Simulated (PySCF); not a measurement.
B(H)(F)2(OH2) (BF2H3O), SMILES B(F)F.O (of its parts, which are bonded in the computed structure), neutral, multiplicity 1. Geometry: PBE-D3(BJ)/def2-SVP.

The numbers are results of PySCF with PBE-D3(BJ)/def2-SVP, not measurements.

Harmonic wavenumbers (cm⁻¹): 185, 265, 272, 447, 499, 680, 690, 989, 1038, 1068, 1300, 1567, 2568, 3614, 3710. Rotational constants (GHz): 8.622, 7.930, 4.663; symmetry number 1.

Problem. Work out the zero-point energy and the ideal-gas rigid-rotor harmonic-oscillator thermochemistry at 298.15 K and 1 atm.

Solution. ZPE = ½ Σ hcν = ½ × 18891 cm⁻¹ = 112.99 kJ/mol. H − E(el) = 129.07 kJ/mol. Entropy in J/(mol K): translation 161.34, rotation 102.20, vibration 33.00, total 296.54. G − E(el) = 40.66 kJ/mol. Cp = 78.88 J/(mol K).
